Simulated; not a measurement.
`[SiH3]N[CH2][GeH3]` + `O[SiH]([SiH3])S` → `O[Si]([SiH3])([SiH3])S` + `N[CH2][GeH3]`  (formal exchange of groups at the Si–N bond)

Calculated with an electronic-structure code (gas phase, PBE0-D4/def2-TZVP geometries, no zero-point term in ΔE). CCSD(T)/CBS is the MP2 limit (def2-TZVPP, def2-QZVPP) plus CCSD(T) − MP2 in def2-TZVPP, frozen cores. DFT in def2-TZVPP. For Ge outer-core shells are correlated without core-valence functions, which leaves a few kJ/mol of doubt a bond. Scalar relativity is left out up to krypton. Each species was taken in one conformer, which may not be the lowest.

Task: Is it downhill or uphill in electronic energy at CCSD(T)/CBS, and by how much? (Estimate.)

Result: the program gave: Uphill: ΔE = +9.6 kcal/mol.

Task: What do these levels give: PBE0-D4, ωB97M-V, HF/def2-TZVPP, MP2/def2-TZVPP, HF/def2-QZVPP, MP2/def2-QZVPP? (Best estimate.)

Result: the program gave: PBE0-D4 6.3, ωB97M-V 10.4, HF/def2-TZVPP 14.3, MP2/def2-TZVPP 11.3, HF/def2-QZVPP 14.7, MP2/def2-QZVPP 11.4 kcal/mol.

Largest T1 diagnostic among the species: 0.013.

From PBE to PBE0 (25 % exact exchange), in def2-TZVPP and without D4, ΔE moves by +1.5 kcal/mol. The D4 term adds −1.0 kcal/mol with B3LYP and −0.6 kcal/mol with PBE0; it sums over pairs of atoms, weighted by their polarisabilities, and B3LYP, whose exchange is more repulsive, gets the larger term.

B3LYP here is the variant with VWN-RPA as its local correlation; programs differ in this.

Wall times of runs on species here (10 to 13 atoms): PBE0-D4/def2-TZVPP single point (4 runs), 2.5 to 4.4 s each; wB97M-V/def2-TZVPP single point (4 runs), 9.5 to 16 s each; PBE0-D4/def2-TZVP relaxation (4 runs), 21 to 52 s each; CCSD(T)/def2-TZVPP single point (4 runs), 76 s to 5.3 min each. They ran on 2 to 4 threads of various AMD EPYC, Arm Neoverse and Intel Xeon processors. The hosts were shared, and the program was a development build.
